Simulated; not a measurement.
Fm IX, configuration [Rn] 5f6 (the NIST ground configuration). Method: scalar-relativistic Kohn-Sham, PBE, spin-polarised, spherical densities, finite nucleus; open shells are filled with parallel spins first (spin-orbit coupling, left out, can overturn this in heavy ions); Fermi nuclear charge, rms radius 5.89 fm (estimated from 0.836 A^(1/3) + 0.57 fm); computed with a radial shooting solver on a logarithmic mesh with Libxc functionals. Some entries of the table are withheld. Estimate them.

| orbital | occ. | eigenvalue (eV) | <1/r> (bohr^-1) |
|---|---|---|---|
| 1s down | 1 | -142694.5 | 143.7 |
| 1s up | 1 | -142694.5 | 143.7 |
| 2s up | 1 | -27685.21 | 33.94 |
| 2s down | 1 | -27685.17 | 33.94 |
| 2p up | 3 | -22283.12 | 26.91 |
| 2p down | 3 | -22283.08 | 26.91 |
| 3s up | 1 | -7275.078 | 12.40 |
| 3s down | 1 | -7273.948 | 12.40 |
| 3p up | 3 | -5803.525 | 10.45 |
| 3p down | 3 | -5802.317 | 10.46 |
| 3d up | 5 | -4686.328 | 9.592 |
| 3d down | 5 | -4685.372 | 9.593 |
| 4s up | 1 | -2040.261 | 5.438 |
| 4s down | 1 | -2039.559 | 5.437 |
| 4p up | 3 | -1560.924 | 4.668 |
| 4p down | 3 | -1560.346 | 4.668 |
| 4d up | 5 | -1135.288 | 4.211 |
| 4d down | 5 | -1134.631 | 4.211 |
| 4f up | 7 | -705.3639 | 3.873 |
| 4f down | 7 | -704.2949 | 3.873 |
| 5s up | 1 | -573.3966 | 2.522 |
| 5s down | 1 | -569.9969 | 2.531 |
| 5p up | 3 | -418.8017 | 2.151 |
| 5p down | 3 | -414.5312 | 2.159 |
| 5d up | 5 | -271.0695 | 1.830 |
| 5d down | 5 | -266.2621 | 1.835 |
| 6s up | 1 | (1) | 1.167 |
| 6s down | 1 | (2) | 1.154 |
| 6p up | 3 | -134.6520 | 0.9690 |
| 6p down | 3 | -132.0674 | 0.9548 |
| 5f up | 6 | (3) | 1.409 |
| 5f down | 0 | (4) | 1.401 |

Answer. 
(1) 6s up eigenvalue (eV): -178.9471
(2) 6s down eigenvalue (eV): -175.2712
(3) 5f up eigenvalue (eV): -131.7643
(4) 5f down eigenvalue (eV): -127.0602

The run behind this needed 0.35 s of wall time on one thread (processor not recorded).
